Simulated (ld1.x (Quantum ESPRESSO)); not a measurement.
Scattering properties, ultrasoft potential for Cr (Z = 24)

Cr (Z = 24), ultrasoft, made with ld1.x (Quantum ESPRESSO) 7.5 (PBEsol, scalar-relativistic). Core [Ne], reference 3s2 3p6 3d5.5 4s0.5 4p0. Waves: 3s (bound): rcut 1.35, rcutus 1.45 bohr; 4s (bound): rcut 1.35, rcutus 1.45 bohr; 3p (bound): rcut 1.80, rcutus 2.10 bohr; 4p (bound, empty): rcut 1.80, rcutus 2.10 bohr; 3d (bound): rcut 1.70, rcutus 2.05 bohr; 3d channel at 0.65 Ry: rcut 1.70, rcutus 2.05 bohr. Local part: all-electron potential smoothed inside 1.10 bohr (lloc = -1). Core correction: none. Augmentation charge: built from norm-conserving waves at rcut, not smoothed further.

The phase is arctan(r·u′/u) with u = r·R(r), unwrapped; energies in Ry, scanned from -7 to 5 Ry. A pole is an energy at which the radial function vanishes at the test radius. The pseudo phase is shifted by a multiple of π to meet the all-electron one at the reference energy, and phase errors are pseudo minus all-electron; the curves can meet again beyond the range given. Levels narrower than the energy grid can be missing from the lists of poles.

```json
{"channel": "s", "radius (bohr)": "2.29", "reference energy (Ry)": "-0.27", "poles, all-electron": "-5.28, 3.60", "poles, pseudo": "-5.31, -1.84", "unbroken range about the reference energy with phases within 0.05 rad": "not even at the reference energy", "phase error 1 Ry above the reference energy (rad)": "+1.461"}
{"channel": "p", "radius (bohr)": "2.29", "reference energy (Ry)": "-0.06", "poles, all-electron": "-3.14, 4.70", "poles, pseudo": "-3.17, 2.05", "unbroken range about the reference energy with phases within 0.05 rad": "not even at the reference energy", "phase error 1 Ry above the reference energy (rad)": "+0.636"}
{"channel": "d", "radius (bohr)": "2.29", "reference energy (Ry)": "-0.14", "poles, all-electron": "0.26", "poles, pseudo": "0.24, 2.02", "unbroken range about the reference energy with phases within 0.05 rad": "not even at the reference energy", "phase error 1 Ry above the reference energy (rad)": "-0.034"}
```

A Bessel basis up to 400 Ry misses an occupied level by 3.02 Ry, so cutoffs and ghosts were not judged. Its overlap operator is not positive definite in a basis up to 400 Ry (lowest eigenvalue p -3.33), so the file is unfit for use: the generalised eigenproblem breaks down once the basis is large enough, and its test numbers describe a broken file. The potential misses its own reference levels by up to 1.3 eV, so it is not fit for use.

Phases in the d channel:

```csv
E (Ry),all-electron,pseudo
-7.00,1.409,1.411
-6.74,1.405,1.408
-6.48,1.402,1.405
-6.22,1.399,1.401
-5.96,1.395,1.398
-5.70,1.392,1.395
-5.44,1.387,1.391
-5.18,1.383,1.387
-4.92,1.378,1.382
-4.66,1.373,1.377
-4.40,1.368,1.372
-4.14,1.362,1.366
-3.88,1.355,1.360
-3.62,1.347,1.353
-3.36,1.339,1.345
-3.10,1.330,1.336
-2.84,1.319,1.326
-2.58,1.307,1.315
-2.32,1.292,1.301
-2.06,1.275,1.284
-1.80,1.253,1.262
-1.54,1.224,1.234
-1.28,1.185,1.194
-1.02,1.124,1.131
-0.76,1.015,1.013
-0.50,0.744,0.697
-0.24,-0.288,-0.495
0.02,-1.307,-1.356
0.28,-1.582,-1.593
0.54,-1.704,-1.712
0.80,-1.784,-1.810
1.06,-1.853,-1.944
1.32,-1.924,-2.323
1.58,-2.007,-4.042
1.84,-2.115,-4.603
2.10,-2.272,-4.747
2.36,-2.516,-4.821
2.62,-2.900,-4.873
2.88,-3.391,-4.917
3.14,-3.815,-4.958
3.40,-4.092,-5.000
3.66,-4.264,-5.047
3.92,-4.376,-5.101
4.18,-4.455,-5.168
4.44,-4.513,-5.252
4.70,-4.557,-5.364
4.96,-4.593,-5.518
```

The calculation behind this needed 4 s (wall time) on one thread (processor not recorded).
